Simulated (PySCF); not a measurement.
CCl3NOSi (SMILES O=C=N[Si](Cl)(Cl)Cl), singlet, at a GFN2-xTB geometry.

PySCF was given this input:
```python
from pyscf import gto, scf, dft, solvent

mol = gto.M(
    atom='''
O     3.63553697    0.30304883    0.15574511
C     2.50615727    0.12164792    0.04554688
N     1.35115317   -0.12333501   -0.10927878
Si   -0.36127482   -0.04794239   -0.02810625
Cl   -0.90020481   -0.20720256    1.89625697
Cl   -1.01000779   -1.59416068   -1.11296304
Cl   -0.94399117    1.70608444   -0.80451766
''',
    basis='6-31g',
    verbose=4,
)

mf = dft.RKS(mol)
mf.xc = 'pbe0'
mf = mf.PCM()
mf.with_solvent.method = 'IEF-PCM'
mf.with_solvent.eps = 7.4257
mf.with_solvent.vdw_scale = 1.1
mf.kernel()
mf.analyze()
```

Problem. What does this run give for the number of basis functions, nuclear repulsion energy, HOMO-LUMO gap, HOMO energy?

Solution. 
| Item | Value |
|---|---|
| number of basis functions | 79 |
| nuclear repulsion energy | 588.4480 Eh |
| HOMO-LUMO gap | 8.24 eV |
| HOMO energy | -9.15 eV |

Problem. Roughly what does it cost on one core?

Solution. roughly 28 core-seconds.
